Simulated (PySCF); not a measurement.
# Stretching FrSe

Set-up: Fr cc-pVTZ-X2C, Se cc-pVTZ-DK; spin-free X2C with a Gaussian nucleus (PySCF 2.14). Energies in eV from Fr + Se in their ground configurations at the same level. State: doublet, unpaired electrons π ↑.

All columns are PBE. A positive dipole means Fr(−)Se(+).

| R (Å) | E (eV) | μ (D) | Mulliken charge on Fr (basis-dependent) | HOMO (eV) | LUMO (eV) | Mayer bond order | ⟨S²⟩ |
| --- | --- | --- | --- | --- | --- | --- | --- |
| 2.811 | -1.988 | -7.14 | 0.49 | -3.79 | -3.86 | 0.96 | 0.75 |
| 2.941 | -2.278 | -7.89 | 0.53 | -3.82 | -3.67 | 0.89 | 0.75 |
| 3.072 | -2.434 | -8.59 | 0.56 | -3.73 | -3.51 | 0.83 | 0.75 |
| 3.170 | -2.488 | -9.09 | 0.57 | -3.62 | -3.40 | 0.81 | 0.75 |
| 3.268 | -2.503 | -9.57 | 0.58 | -3.52 | -3.30 | 0.79 | 0.75 |
| 3.366 | -2.489 | -10.03 | 0.59 | -3.43 | -3.21 | 0.77 | 0.75 |
| 3.497 | -2.437 | -10.61 | 0.59 | -3.33 | -3.10 | 0.76 | 0.76 |
| 3.660 | -2.338 | -11.30 | 0.59 | -3.21 | -2.98 | 0.75 | 0.76 |
| 3.856 | -2.192 | -12.04 | 0.59 | -3.09 | -2.87 | 0.74 | 0.76 |
| 4.118 | -1.982 | -12.91 | 0.58 | -2.97 | -2.74 | 0.73 | 0.77 |

A fit through these points gives, at Re = 3.264 Å, μ = -9.55 D and dμ/dR = -4.79 D/Å; the reduced mass is 58.83 u.

Problem. How strong is the fundamental in the double-harmonic approximation, I = 42.26·(dμ/dR)²/μred km/mol?

Solution. I = 42.26·(-4.79)²/58.83 = 16.5 km/mol at PBE.

Spin–orbit coupling is left out, which matters for elements this heavy, above all for dissociation energies. The state is the lowest determinant that a PBE0 search found; another state may lie lower at other levels.

At some distances an empty level lies below a filled one, because the occupation is held.
